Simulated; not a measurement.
Input and output for trans-Co(H2O)2(acac)2 (C10H18CoO6).

```yaml
crystal:
  periodic: [false, false, false]
  atoms:
    - {symbol: Co, position_ang: [0.000160, -0.000117, -0.000644]}
    - {symbol: O, position_ang: [-0.163645, -0.147555, 2.196378]}
    - {symbol: H, position_ang: [-0.269877, 0.811619, 2.305137]}
    - {symbol: H, position_ang: [0.791538, -0.281240, 2.310081]}
    - {symbol: O, position_ang: [0.163735, 0.147405, -2.197269]}
    - {symbol: H, position_ang: [-0.791459, 0.280793, -2.311287]}
    - {symbol: H, position_ang: [0.270256, -0.811782, -2.305897]}
    - {symbol: O, position_ang: [1.982772, -0.021396, 0.311193]}
    - {symbol: C, position_ang: [2.768778, 0.953844, 0.086707]}
    - {symbol: C, position_ang: [4.234849, 0.608567, 0.000684]}
    - {symbol: C, position_ang: [2.363132, 2.297192, -0.062231]}
    - {symbol: C, position_ang: [1.030340, 2.741229, 0.072234]}
    - {symbol: C, position_ang: [0.726513, 4.215248, -0.032178]}
    - {symbol: O, position_ang: [0.032020, 1.984725, 0.296181]}
    - {symbol: H, position_ang: [4.878320, 1.487942, -0.136218]}
    - {symbol: H, position_ang: [4.536513, 0.069342, 0.913079]}
    - {symbol: H, position_ang: [4.388437, -0.089020, -0.839115]}
    - {symbol: H, position_ang: [3.135512, 3.046922, -0.245034]}
    - {symbol: H, position_ang: [1.625399, 4.833531, -0.159747]}
    - {symbol: H, position_ang: [0.179571, 4.539790, 0.867917]}
    - {symbol: H, position_ang: [0.048076, 4.379867, -0.885889]}
    - {symbol: O, position_ang: [-1.983238, 0.021556, -0.309545]}
    - {symbol: C, position_ang: [-2.768717, -0.953506, -0.082310]}
    - {symbol: C, position_ang: [-4.234366, -0.607871, 0.009947]}
    - {symbol: C, position_ang: [-2.362949, -2.297252, 0.063592]}
    - {symbol: C, position_ang: [-1.030731, -2.741347, -0.075510]}
    - {symbol: C, position_ang: [-0.726997, -4.215841, 0.022301]}
    - {symbol: O, position_ang: [-0.032787, -1.984440, -0.300354]}
    - {symbol: H, position_ang: [-4.877741, -1.487554, 0.145872]}
    - {symbol: H, position_ang: [-4.384584, 0.086411, 0.853227]}
    - {symbol: H, position_ang: [-4.539079, -0.064742, -0.899187]}
    - {symbol: H, position_ang: [-3.134972, -3.047057, 0.247634]}
    - {symbol: H, position_ang: [-1.624509, -4.833444, 0.160422]}
    - {symbol: H, position_ang: [-0.036976, -4.382800, 0.865698]}
    - {symbol: H, position_ang: [-0.193276, -4.539009, -0.885890]}
basis:
  gaussian: {orbitals: def2-SVPD, fitting: {mean_field: def2-universal-jkfit}, nuclear_model: gaussian}
magnetization: {spin_polarized: true, initial_magnetization: 3}
hamiltonian: {xc: {name: wB97X-V}}
scf: {lower_state_search: light}
```

```sh
$ dft run in.yaml --threads 2 --pin off --events-out ev --progress --plain --max-ram 22528MiB --backend cuda --devices 0, --max-vram 18GiB
```

It prints (some lines left out):

```
Functional definition: wB97X-V
1800 factors; integrals over basis functions are off by at most 2.4e-1 eV
1800 factors; integrals over basis functions are off by at most 1.8e-6 eV
mean field evaluation 1: about -60515.4946 eV, gradient 8.6e1 eV
mean field evaluation 2: about -59909.5006 eV, gradient 2.8e2 eV
mean field evaluation 4: about -60500.4101 eV, gradient 1.2e2 eV
mean field evaluation 8: about -60546.1308 eV, gradient 1.7e-1 eV
mean field evaluation 16: about -60546.1427 eV, gradient 2.3e-5 eV
mean field evaluation 32: about -60546.1004 eV, gradient 4.1e-2 eV
mean field -60546.14272714 eV, -2225.0297055728 hartree, gradient 7.1e-6 eV, S^2 3.755993; 6 other end points of the search recorded, 0 dependent functions left out
reference -60546.14272257 eV, -2225.0297054048 hartree; 78, 75 occupied and 438, 441 virtual orbitals, 1800 factors
Total energy: -60546.14272257 eV, -2225.0297054048 hartree
```

It took 49 s on 2 threads of AMD EPYC 7R13 on a shared host and a share (18 GiB) of an NVIDIA H100 80GB HBM3, peak host memory 1.6 GiB.
